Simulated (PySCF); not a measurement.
## Computed structure and properties of [CmO2]−

System: [CmO2]− (octet); start: template (D∞h). Method: PySCF 2.14.0, UKS PBE0, Cm Stuttgart RSC 1997 with ECP60, O def2-SVP; non-relativistic Hamiltonian with scalar-relativistic core potentials where named; density fitting; no spin-orbit coupling.

Input of the relaxation:

```python
mol = gto.M(atom='''
Cm     0.00000     0.00000     0.00000
O      0.00000     0.00000     1.85890
O      0.00000     0.00000    -1.85890''',
    basis={'Cm': 'Stuttgart RSC 1997', 'O': 'def2-SVP'},
    ecp={'Cm': 'Stuttgart RSC 1997'},
    charge=-1, spin=7)
mf = dft.UKS(mol, xc='PBE0')
mf.grids.atom_grid = (50, 194)  # f atoms: unpruned, at least (60, 302)
mf = mf.density_fit()  # fitting sets: Cm AutoAux, O def2-universal-JKFIT
mf.conv_tol = 1e-08; mf.max_cycle = 55
mf.kernel(dm0)  # dm0: converged density of the start geometry
# quasi-Newton relaxation in Cartesian coordinates to a largest gradient under 0.00045 Eh/bohr, steps kept in the point group
```

Run from Python with OMP_NUM_THREADS=4; the lines above give its settings. Where DIIS fails, smearing, a level shift and second-order steps follow.
It took 11 s on 4 threads of AMD EPYC 7R43 64-Core Processor (Zen 3), on a shared host, from the converged density of the start.

Course of the relaxation:

```
step  energy above end (eV)  largest force component within the symmetry (eV/Å)
   0                 0.0015                                               0.199
   1                 0.0001                                               0.046
   2                 0.0000                                               0.001
```

Relaxed geometry (D∞h):

```xyz
3

Cm    0.0000    0.0000    0.0000
O     0.0000    0.0000    1.8667
O     0.0000    0.0000   -1.8667
```

```
   contact      Å
Cm1–O2 (O)  1.867
Cm1–O3 (O)  1.867
```

On the finer grid (75, 302):

```
HOMO                                                          : 0.39 eV
LUMO                                                          : 1.73 eV
Dipole about the centre of mass                               : 0.00 D
Spin squared                                                  : 15.913
Set of Mulliken populations of Cm1 outside the core potential : s 4.85, p 12.19, d 11.48, f 7.53
D3(BJ) dispersion energy (not in the energies)                : -0.040 eV
```

```tsv
atom	Mulliken (e)	Löwdin (e)	spin (e)
Cm1	-0.05	-0.92	7.33
O2	-0.48	-0.04	-0.16
O3	-0.48	-0.04	-0.16
```

The highest filled level lies above zero, as often for anions with such functionals and bases; it isn't the detachment energy.

On the grid (50, 194), as all that follows. Harmonic modes: a minimum; lowest 108 cm⁻¹ (negative: unstable), highest 724 cm⁻¹, zero-point energy 0.098 eV.

Rigid scan of O along the line from its metal:

(distance to O2 (Å), energy (eV)): (1.57, 2.050), (1.67, 0.754), (1.77, 0.157), (1.87, 0.000), (1.97, 0.108), (2.07, 0.356), (2.27, 0.957), (2.57, 1.718), (2.97, 2.482), (3.47, 3.195)

One start shape was tried, so this needn't be the lowest isomer.

Open shells may have lower solutions than the one found.
